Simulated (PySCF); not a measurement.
PySCF job for C₂H₆AlF, SMILES [CH3][Al]([CH3])[F], M06-2X/def2-TZVP. Geometry optimised at PBE0-D3(BJ)/def2-SVP. The isomer is the one that the SMILES or the coordinates give; other isomers of the formula were not compared.

```python
import numpy as np
from pyscf import gto, scf, dft, lo
from pyscf.data import radii
from pyscf.prop.polarizability import rks as pol

mol = gto.M(
    atom='''
    Al    0.00000000    0.00000000   -0.04082762
    C     1.73937614    0.00434105    0.82941281
    H     1.69280879    0.36735064    1.86843294
    H     2.14825257   -1.02082144    0.86305418
    H     2.47139767    0.61739298    0.27972324
    C    -1.73937614   -0.00434106    0.82941281
    H    -2.14825257    1.02082145    0.86305418
    H    -2.47139767   -0.61739298    0.27972325
    H    -1.69280878   -0.36735064    1.86843295
    F    -0.00000000   -0.00000000   -1.71606838
    ''',
    basis='def2-TZVP',
    charge=0,
    spin=0,
    symmetry=True,
    max_memory=1600,
    verbose=4,
)
mf = dft.RKS(mol, xc='m06-2x').density_fit(auxbasis='def2-universal-jkfit')
mf.grids.level = 4
mf.conv_tol = 1e-10
mf.max_cycle = 100
mf.kernel()
mf.analyze()

# [left out here: the lines that compute and print the populations, bond orders and multipoles]
```

Output:

```
PySCF version 2.14.0

[INPUT] verbose = 4
[INPUT] num. atoms = 10
[INPUT] num. electrons = 40
[INPUT] charge = 0
[INPUT] spin (= nelec alpha-beta = 2S) = 0
[INPUT] symmetry True subgroup None
[INPUT] Mole.unit = angstrom
[INPUT] Symbol           X                Y                Z      unit          X                Y                Z       unit  Magmom
[INPUT]  1 Al     0.000000000000   0.000000000000  -0.040827620000 AA    0.000000000000   0.000000000000  -0.077153020118 Bohr   0.0
[INPUT]  2 C      1.739376140000   0.004341050000   0.829412810000 AA    3.286944532203   0.008203395593   1.567363055106 Bohr   0.0
[INPUT]  3 H      1.692808790000   0.367350640000   1.868432940000 AA    3.198944994356   0.694192101284   3.530826538716 Bohr   0.0
[INPUT]  4 H      2.148252570000  -1.020821440000   0.863054180000 AA    4.059609003693  -1.929072943684   1.630936030861 Bohr   0.0
[INPUT]  5 H      2.471397670000   0.617392980000   0.279723240000 AA    4.670264741188   1.166703643429   0.528600314276 Bohr   0.0
[INPUT]  6 C     -1.739376140000  -0.004341060000   0.829412810000 AA   -3.286944532203  -0.008203414490   1.567363055106 Bohr   0.0
[INPUT]  7 H     -2.148252570000   1.020821450000   0.863054180000 AA   -4.059609003693   1.929072962581   1.630936030861 Bohr   0.0
[INPUT]  8 H     -2.471397670000  -0.617392980000   0.279723250000 AA   -4.670264741188  -1.166703643429   0.528600333173 Bohr   0.0
[INPUT]  9 H     -1.692808780000  -0.367350640000   1.868432950000 AA   -3.198944975459  -0.694192101284   3.530826557613 Bohr   0.0
[INPUT] 10 F      0.000000000000   0.000000000000  -1.716068380000 AA    0.000000000000   0.000000000000  -3.242899249226 Bohr   0.0

nuclear repulsion = 152.547410234617
point group symmetry = C2
symmetry origin: [ 4.72431527e-10 -2.36215765e-09 -9.44863032e-10]
symmetry axis x: [ 1.00000000e+00  1.16020019e-09 -1.14372039e-09]
symmetry axis y: [ 1.16020019e-09 -1.00000000e+00 -1.26529018e-09]
[...]
MO #103 (A #54), energy= 2.32288350601908 occ= 0
MO #104 (B #50), energy= 2.36084517293816 occ= 0
MO #105 (A #55), energy= 2.36975908668436 occ= 0
MO #106 (A #56), energy= 2.38852552942241 occ= 0
MO #107 (B #51), energy= 2.39307279450575 occ= 0
MO #108 (B #52), energy= 2.41862030962449 occ= 0
MO #109 (A #57), energy= 2.44454325257195 occ= 0
MO #110 (B #53), energy= 2.48568507972813 occ= 0
MO #111 (A #58), energy= 2.57879619040448 occ= 0
MO #112 (B #54), energy= 2.58289871698666 occ= 0
MO #113 (A #59), energy= 2.60663125086077 occ= 0
MO #114 (B #55), energy= 2.60736100641599 occ= 0
MO #115 (B #56), energy= 2.67997392868454 occ= 0
MO #116 (A #60), energy= 2.69129749769287 occ= 0
MO #117 (B #57), energy= 2.79134541826451 occ= 0
MO #118 (A #61), energy= 2.85511334505204 occ= 0
MO #119 (B #58), energy= 2.87053440614605 occ= 0
MO #120 (B #59), energy= 3.11235058119463 occ= 0
MO #121 (A #62), energy= 3.12634272248786 occ= 0
MO #122 (B #60), energy= 3.1589703812351 occ= 0
MO #123 (A #63), energy= 3.16165589428913 occ= 0
MO #124 (B #61), energy= 3.17043785410435 occ= 0
MO #125 (A #64), energy= 3.19039581785503 occ= 0
MO #126 (B #62), energy= 3.22686467786903 occ= 0
MO #127 (A #65), energy= 3.25104967234399 occ= 0
MO #128 (A #66), energy= 3.26441602060742 occ= 0
MO #129 (B #63), energy= 3.30450876465821 occ= 0
MO #130 (A #67), energy= 3.31337792817175 occ= 0
MO #131 (B #64), energy= 3.3326628668525 occ= 0
MO #132 (B #65), energy= 3.39562351768537 occ= 0
MO #133 (A #68), energy= 3.50693345768896 occ= 0
MO #134 (B #66), energy= 3.51621725135232 occ= 0
MO #135 (B #67), energy= 3.5301927265728 occ= 0
MO #136 (A #69), energy= 3.54020533204523 occ= 0
MO #137 (A #70), energy= 3.54919805314817 occ= 0
MO #138 (B #68), energy= 3.56942892917258 occ= 0
MO #139 (A #71), energy= 3.75097039064534 occ= 0
MO #140 (B #69), energy= 3.77927389035934 occ= 0
MO #141 (A #72), energy= 4.06786835999486 occ= 0
MO #142 (A #73), energy= 4.20259903408723 occ= 0
MO #143 (A #74), energy= 4.2122901053478 occ= 0
MO #144 (B #70), energy= 4.2163063459746 occ= 0
MO #145 (B #71), energy= 4.23338549734147 occ= 0
MO #146 (A #75), energy= 4.31129466677127 occ= 0
MO #147 (B #72), energy= 4.31678516993725 occ= 0
MO #148 (A #76), energy= 6.93834657532189 occ= 0
MO #149 (B #73), energy= 6.94820379990035 occ= 0
MO #150 (B #74), energy= 6.96242144081608 occ= 0
MO #151 (B #75), energy= 6.96495886356934 occ= 0
MO #152 (A #77), energy= 6.96729588973972 occ= 0
MO #153 (A #78), energy= 6.97082505969285 occ= 0
MO #154 (B #76), energy= 6.9718374837373 occ= 0
MO #155 (A #79), energy= 8.13213482389488 occ= 0
MO #156 (A #80), energy= 8.38385867449237 occ= 0
MO #157 (A #81), energy= 8.42274421348549 occ= 0
MO #158 (B #77), energy= 8.55296535628756 occ= 0
MO #159 (B #78), energy= 8.67970633251738 occ= 0
MO #160 (A #82), energy= 8.73276284458665 occ= 0
MO #161 (B #79), energy= 9.32515409722234 occ= 0
MO #162 (B #80), energy= 9.72534219661163 occ= 0
MO #163 (A #83), energy= 9.8030604322777 occ= 0
MO #164 (A #84), energy= 22.2503432585832 occ= 0
MO #165 (B #81), energy= 22.2775860332051 occ= 0
MO #166 (A #85), energy= 57.0573383207167 occ= 0
 ** Mulliken pop on meta-lowdin orthogonal AOs  **
 ** Mulliken pop  **
pop of  0 Al 1s           1.99997
pop of  0 Al 2s           1.99938
pop of  0 Al 3s           0.78275
pop of  0 Al 4s           0.00527
pop of  0 Al 5s           0.00017
pop of  0 Al 2px          1.99991
pop of  0 Al 2py          1.99978
pop of  0 Al 2pz          1.99990
pop of  0 Al 3px          0.55691
pop of  0 Al 3py          0.16037
pop of  0 Al 3pz          0.32865
pop of  0 Al 4px          0.00815
pop of  0 Al 4py          0.00177
pop of  0 Al 4pz          0.01003
pop of  0 Al 5px          0.00041
pop of  0 Al 5py          0.00029
pop of  0 Al 5pz          0.00039
pop of  0 Al 6px          0.00035
pop of  0 Al 6py          0.00008
pop of  0 Al 6pz          0.00060
pop of  0 Al 3dxy         0.00123
pop of  0 Al 3dyz         0.00849
pop of  0 Al 3dz^2        0.00432
pop of  0 Al 3dxz         0.01040
pop of  0 Al 3dx2-y2      0.00156
pop of  0 Al 4dxy         0.00044
pop of  0 Al 4dyz         0.00048
pop of  0 Al 4dz^2        0.00294
pop of  0 Al 4dxz         0.00149
pop of  0 Al 4dx2-y2      0.00033
pop of  0 Al 4f-3         0.00005
pop of  0 Al 4f-2         0.00003
pop of  0 Al 4f-1         0.00087
pop of  0 Al 4f+0         0.00052
pop of  0 Al 4f+1         0.00131
pop of  0 Al 4f+2         0.00014
pop of  0 Al 4f+3         0.00036
pop of  1 C 1s            1.99995
pop of  1 C 2s            1.08419
pop of  1 C 3s            0.00102
pop of  1 C 4s            0.00300
pop of  1 C 5s            0.00027
pop of  1 C 2px           1.28408
pop of  1 C 2py           1.12369
pop of  1 C 2pz           1.15889
pop of  1 C 3px           0.00273
pop of  1 C 3py           0.00054
pop of  1 C 3pz           0.00099
pop of  1 C 4px           0.00033
pop of  1 C 4py           0.00005
pop of  1 C 4pz           0.00025
pop of  1 C 3dxy          0.00030
pop of  1 C 3dyz          0.00053
pop of  1 C 3dz^2         0.00082
pop of  1 C 3dxz          0.00052
pop of  1 C 3dx2-y2       0.00061
pop of  1 C 4dxy          0.00046
pop of  1 C 4dyz          0.00009
pop of  1 C 4dz^2         0.00035
pop of  1 C 4dxz          0.00020
pop of  1 C 4dx2-y2       0.00010
pop of  1 C 4f-3          0.00013
pop of  1 C 4f-2          0.00015
pop of  1 C 4f-1          0.00038
pop of  1 C 4f+0          0.00044
pop of  1 C 4f+1          0.00002
pop of  1 C 4f+2          0.00018
pop of  1 C 4f+3          0.00038
pop of  2 H 1s            0.86759
pop of  2 H 2s            0.00306
pop of  2 H 3s            0.00208
pop of  2 H 2px           0.00014
pop of  2 H 2py           0.00008
pop of  2 H 2pz           0.00053
pop of  3 H 1s            0.86228
pop of  3 H 2s            0.00309
pop of  3 H 3s            0.00204
pop of  3 H 2px           0.00028
pop of  3 H 2py           0.00045
pop of  3 H 2pz           0.00006
pop of  4 H 1s            0.86163
pop of  4 H 2s            0.00344
pop of  4 H 3s            0.00215
pop of  4 H 2px           0.00037
pop of  4 H 2py           0.00018
pop of  4 H 2pz           0.00018
pop of  5 C 1s            1.99995
pop of  5 C 2s            1.08419
pop of  5 C 3s            0.00102
pop of  5 C 4s            0.00300
pop of  5 C 5s            0.00027
pop of  5 C 2px           1.28408
pop of  5 C 2py           1.12369
pop of  5 C 2pz           1.15889
pop of  5 C 3px           0.00273
pop of  5 C 3py           0.00054
pop of  5 C 3pz           0.00099
pop of  5 C 4px           0.00033
pop of  5 C 4py           0.00005
pop of  5 C 4pz           0.00025
pop of  5 C 3dxy          0.00030
pop of  5 C 3dyz          0.00053
pop of  5 C 3dz^2         0.00082
pop of  5 C 3dxz          0.00052
pop of  5 C 3dx2-y2       0.00061
pop of  5 C 4dxy          0.00046
pop of  5 C 4dyz          0.00009
pop of  5 C 4dz^2         0.00035
pop of  5 C 4dxz          0.00020
pop of  5 C 4dx2-y2       0.00010
pop of  5 C 4f-3          0.00013
pop of  5 C 4f-2          0.00015
pop of  5 C 4f-1          0.00038
pop of  5 C 4f+0          0.00044
pop of  5 C 4f+1          0.00002
pop of  5 C 4f+2          0.00018
pop of  5 C 4f+3          0.00038
pop of  6 H 1s            0.86228
pop of  6 H 2s            0.00309
pop of  6 H 3s            0.00204
pop of  6 H 2px           0.00028
pop of  6 H 2py           0.00045
pop of  6 H 2pz           0.00006
pop of  7 H 1s            0.86163
pop of  7 H 2s            0.00344
pop of  7 H 3s            0.00215
pop of  7 H 2px           0.00037
pop of  7 H 2py           0.00018
pop of  7 H 2pz           0.00018
pop of  8 H 1s            0.86759
pop of  8 H 2s            0.00306
pop of  8 H 3s            0.00208
pop of  8 H 2px           0.00014
pop of  8 H 2py           0.00008
pop of  8 H 2pz           0.00053
pop of  9 F 1s            1.99999
pop of  9 F 2s            1.83501
pop of  9 F 3s            0.00121
pop of  9 F 4s            0.00020
pop of  9 F 5s            0.00003
pop of  9 F 2px           1.93423
pop of  9 F 2py           1.90463
pop of  9 F 2pz           1.86901
pop of  9 F 3px           0.00292
pop of  9 F 3py           0.00177
pop of  9 F 3pz           0.00133
pop of  9 F 4px           0.00037
pop of  9 F 4py           0.00031
pop of  9 F 4pz           0.00117
pop of  9 F 3dxy          0.00000
pop of  9 F 3dyz          0.00146
pop of  9 F 3dz^2         0.00334
pop of  9 F 3dxz          0.00122
pop of  9 F 3dx2-y2       0.00001
pop of  9 F 4dxy          0.00000
pop of  9 F 4dyz          0.00022
pop of  9 F 4dz^2         0.00061
pop of  9 F 4dxz          0.00018
pop of  9 F 4dx2-y2       0.00000
pop of  9 F 4f-3          0.00000
pop of  9 F 4f-2          0.00000
pop of  9 F 4f-1          0.00003
pop of  9 F 4f+0          0.00009
pop of  9 F 4f+1          0.00003
pop of  9 F 4f+2          0.00000
pop of  9 F 4f+3          0.00000
 [note: PySCF takes these on meta-Lowdin orbitals]
 ** Mulliken atomic charges  **
charge of    0Al =      1.10991
charge of    1C =     -0.66564
charge of    2H =      0.12652
charge of    3H =      0.13181
charge of    4H =      0.13205
charge of    5C =     -0.66564
charge of    6H =      0.13181
charge of    7H =      0.13205
charge of    8H =      0.12652
charge of    9F =     -0.55938
Dipole moment(X, Y, Z, Debye): -0.00000,  0.00000,  2.00291
Mulliken charges [ 0.7654 -0.6653  0.1549  0.1556  0.1606 -0.6653  0.1556  0.1606  0.1549
 -0.3769] spin [0. 0. 0. 0. 0. 0. 0. 0. 0. 0.]
lowdin charges [ 0.1811 -0.4926  0.1387  0.1448  0.1427 -0.4926  0.1448  0.1427  0.1387
 -0.0485] spin [0. 0. 0. 0. 0. 0. 0. 0. 0. 0.]
meta_lowdin charges [ 1.1099 -0.6656  0.1265  0.1318  0.1321 -0.6656  0.1318  0.1321  0.1265
 -0.5594] spin [0. 0. 0. 0. 0. 0. 0. 0. 0. 0.]
IAO charges [ 1.3026 -0.8291  0.1543  0.1593  0.16   -0.8291  0.1593  0.16    0.1543
 -0.5917] spin [0. 0. 0. 0. 0. 0. 0. 0. 0. 0.]
bond order Al1-C2: Mayer 0.991, Wiberg (Lowdin) 1.179
bond order Al1-H3: Mayer 0.016, Wiberg (Lowdin) 0.111
bond order C2-H3: Mayer 0.940, Wiberg (Lowdin) 0.890
bond order Al1-H4: Mayer 0.026, Wiberg (Lowdin) 0.119
bond order C2-H4: Mayer 0.934, Wiberg (Lowdin) 0.882
bond order Al1-H5: Mayer 0.014, Wiberg (Lowdin) 0.112
bond order C2-H5: Mayer 0.942, Wiberg (Lowdin) 0.888
bond order Al1-C6: Mayer 0.991, Wiberg (Lowdin) 1.179
bond order Al1-H7: Mayer 0.026, Wiberg (Lowdin) 0.119
bond order C6-H7: Mayer 0.934, Wiberg (Lowdin) 0.882
bond order Al1-H8: Mayer 0.014, Wiberg (Lowdin) 0.112
bond order C6-H8: Mayer 0.942, Wiberg (Lowdin) 0.888
bond order Al1-H9: Mayer 0.016, Wiberg (Lowdin) 0.111
bond order C6-H9: Mayer 0.940, Wiberg (Lowdin) 0.890
bond order Al1-F10: Mayer 1.035, Wiberg (Lowdin) 1.645
dipole / D [-0.      0.      2.0029] traceless quadrupole (Buckingham) / D A [[-0.3924 -0.1204 -0.    ]
 [-0.1204  6.6762  0.    ]
 [-0.      0.     -6.2839]]
ESP charges [ 1.2312 -0.9688  0.1952  0.2049  0.2107 -0.9688  0.2049  0.2107  0.1952
 -0.5154]
Isotropic polarizability 47.6722293239
Polarizability anisotropy 14.537816978
```

Self-consistency was reached.
